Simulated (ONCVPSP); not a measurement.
**Building the ONCV potential for manganese (Mn) (PBEsol, scalar-relativistic).**

| Property | Result |
| --- | --- |
| Element | Mn |
| Generator | ONCVPSP 4.0.1 |
| Type | optimised norm-conserving Vanderbilt (ONCV) |
| Functional | PBEsol |
| Relativity | scalar-relativistic |
| Frozen core | [Ar] |
| Valence charge | 7 |
| Reference configuration | 3d5 4s1 (charge +1) |
| Partial waves | 4s: rc 1.90 bohr, ncon 4, nbas 7, qcut 3.7 1/bohr, 1 projector; p scattering state at 0.26 Ha: rc 1.65 bohr, ncon 5, nbas 10, qcut 4.7 1/bohr, 1 projector; 3d: rc 1.75 bohr, ncon 5, nbas 9, qcut 10.8 1/bohr, 1 projector; f scattering state at 0.33 Ha: rc 1.55 bohr, ncon 3, nbas 8, qcut 7 1/bohr, 2 projectors, debl 3 Ha |
| Local potential | polynomial inside 1.45 bohr (lpopt 5, dvloc0 0 Ha) |
| Core correction | Teter function, fcfact 6, rcfact 1.75 |

All-electron outer shells of the reference configuration (PBEsol, scalar-relativistic, ld1.x):

| shell | level (eV) | outermost node (bohr) | outermost maximum (bohr) |
| --- | --- | --- | --- |
| 3p | -62.72 | 0.31 | 0.75 |
| 3d | -14.93 | – | 0.76 |
| 4s | -11.88 | 1.05 | 2.38 |

Q: Does the generator finish with these settings?

A: No. ONCVPSP 4.0.1 stopped with "ERROR pspot: first pseudo wave function has node, program will stop": the optimised pseudo-wave of the first projector has a node, so the radial equation cannot be inverted for a potential. It happened in the p channel.

Run time: the ONCVPSP run behind this lasted 0.57 s of wall time on one thread (processor not recorded).
